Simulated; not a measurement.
A set of 12 reactions (isomerisation), with CCSD(T)/CBS values in kJ/mol:

```
                                              reaction      ΔE
                       `C=C[SiH2]BC` → `BC(=C)C[SiH3]`    -2.3
                        `CC1N=C(O)O1` → `C=C(O)C(=N)O`   -35.3
`FCC(F)(F)OC(F)C(F)F` → `FC(F)O[C@@H](F)[C@H](F)C(F)F`    -3.9
                       `C=C[SiH2]BC` → `C=CB(C)[SiH3]`   -25.8
               `C=C[N](C)[GeH3]` → `C[CH](C)[Ge][NH2]`  -111.2
          `[AlH2][NH][SiH2]CCl` → `C[SiH](N)[AlH][Cl]`  -114.5
                         `C[SiH2]C(N)O` → `C[SiH2]NCO`   -73.3
           `[SiH3]O[CH2][SnH3]` → `O[SiH2][CH2][SnH3]`  -131.7
                                `CC(C)=CO` → `OC1CCC1`    32.1
                                 `CC(C)(N)F` → `CCNCF`    48.5
                                 `CC(C)=CO` → `C=CCCO`    28.0
         `FCC(F)(F)OC(F)C(F)F` → `FC(F)COC(F)(F)C(F)F`    -9.9
```

Program: an electronic-structure code. Geometries: PBE0-D4/def2-TZVP. ΔE: electronic, gas phase. CCSD(T)/CBS adds triple-zeta CCSD(T) − MP2 to the extrapolated MP2 energy (def2 sets, frozen cores). DFT in def2-TZVPP. B3LYP here is the variant with VWN-RPA as its local correlation; programs differ in this. def2 core potentials past Kr. For Ge, Sn outer-core shells are correlated without core-valence functions, which leaves a few kJ/mol of doubt a bond. Scalar relativity is left out up to krypton. One conformer a species, not always the lowest. Close contacts that the SMILES don't draw, and that count in the energies: Cl···Al 2.61 Å in `[AlH2][NH][SiH2]CCl`.

Problem. Give the mean, mean absolute and largest difference (level minus CCSD(T)/CBS, kJ/mol) for: B3LYP-D4, ωB97X-V, PBE, PBE0, B3LYP, MP2/def2-TZVPP, SCS-MP2/def2-TZVPP, CCSD/def2-TZVPP, HF/def2-QZVPP, MP2/def2-QZVPP, SCS-MP2/def2-QZVPP, HF/CBS(def2), MP2/CBS(def2), CCSD/CBS(def2). (Estimate.)

Solution. The calculation gave: 
```
             level  mean  mean absolute  largest
          B3LYP-D4   1.9            5.5     15.6
           ωB97X-V   3.2            5.5     19.1
               PBE   2.7            6.9    -13.6
              PBE0   1.7            6.4    -14.2
             B3LYP   2.0            7.3     17.2
    MP2/def2-TZVPP   0.0            5.0     11.6
SCS-MP2/def2-TZVPP   1.1            5.2     15.0
   CCSD/def2-TZVPP   0.8            3.5     13.1
     HF/def2-QZVPP   2.6            9.6     33.2
    MP2/def2-QZVPP  -0.6            4.1     -9.2
SCS-MP2/def2-QZVPP   0.5            3.8      8.8
      HF/CBS(def2)   2.6            9.6     33.3
     MP2/CBS(def2)  -1.2            3.8     -8.9
    CCSD/CBS(def2)  -0.4            1.5     -4.2
```

The largest T1 diagnostic in the set is 0.014, for `C=C(O)C(=N)O` (customary mark 0.02).

CCSD(T)/CBS is a level of theory with its own doubt, and the functionals carry their triple-zeta basis error, so these figures describe this set and don't rank the functionals.

Wall times of runs on species here (11 to 15 atoms): PBE0-D4/def2-TZVPP single point (21 runs), 1.5 to 9.5 s each on 4 to 8 threads, plus one NVIDIA H100 GPU for 3 of the runs; wB97X-V/def2-TZVPP single point (21 runs), 3.4 to 11 s each on 4 to 8 threads, plus one NVIDIA H100 GPU for 3 of the runs; PBE0-D4/def2-TZVP relaxation (21 runs), 15 s to 1.7 min each on 4 to 8 threads, plus one NVIDIA H100 GPU for 3 of the runs; CCSD(T)/def2-TZVPP single point (21 runs), 24 s to 14 min each on 4 to 8 threads, plus one NVIDIA H100 GPU for 3 of the runs. They ran on various AMD EPYC, Arm Neoverse and Intel Xeon processors. The hosts and some GPUs were shared with other jobs. The program was a development build.
